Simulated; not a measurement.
Total energies of Ga(CNMe)H3 (C2H6GaN) from the program at PBE-D4/def2-TZVPD, gas phase (1 Eh = 27.2114 eV = 2625.5 kJ/mol). The reference geometry is relaxed at r2SCAN-D4/def2-SVP.

```tsv
atom	x (Å)	y (Å)	z (Å)
Ga1	0.898	-1.894	-1.245
C2	0.124	-0.271	-0.173
N3	-0.304	0.639	0.420
C4	-0.823	1.735	1.140
H5	-0.924	1.466	2.202
H6	-1.810	2.008	0.739
H7	-0.143	2.595	1.047
H8	0.951	-1.248	-2.680
H9	-0.233	-2.953	-0.969
H10	2.263	-2.076	-0.483
```

| state | geometry | energy (Eh) |
| --- | --- | --- |
| charge 0 singlet | reference | -2058.95214 |
| charge -1 doublet | reference | -2058.93846 |
| free Ga atom (doublet) | – | -1924.51534 |
| free C atom (triplet) | – | -37.79605 |
| free N atom (quartet) | – | -54.53224 |
| free H atom (doublet) | – | -0.49962 |

(1) Work out the vertical electron affinity, to the doublet.

(2) What is the binding energy per atom against free atoms?

(1) E(charge 0 singlet) − E(charge -1 doublet) = -2058.95214 − (-2058.93846) = -0.01368 Eh = -0.37 eV; negative, so the extra electron isn't bound.

(2) Atoms: 1 × (-1924.51534) + 2 × (-37.79605) + 1 × (-54.53224) + 6 × (-0.49962) = -2057.63740 Eh. Binding: -2057.63740 − (-2058.95214) = 1.31474 Eh = 35.78 eV, or 3.58 eV for each of 10 atoms (no zero-point energy, no counterpoise term).

At PBE-D4/def2-TZVPD the highest occupied level of the charge -1 doublet lies above zero (up to 2.01 eV). By energy differences it is unbound by 0.37 eV (vertical, to the charge 0 singlet, at PBE-D4/def2-TZVPD) and held by the finite basis. At PBE-D4/def2-TZVPD the gap within one spin of the charge -1 doublet nearly closes, so an electron or hole may be smeared out by delocalisation error.

Time and hardware: of two timed runs behind this (PBE-D4/def2-TZVPD single point; inputs of 10 atoms), the shorter took 1.9 s of wall time and the longer 21 s, on 4 threads of Arm Neoverse V2. Launch command: `dft run in.yaml --threads 4 --pin off --events-out ev --progress --plain --max-ram 3916MiB`. The hosts were shared, and the program was a development build.
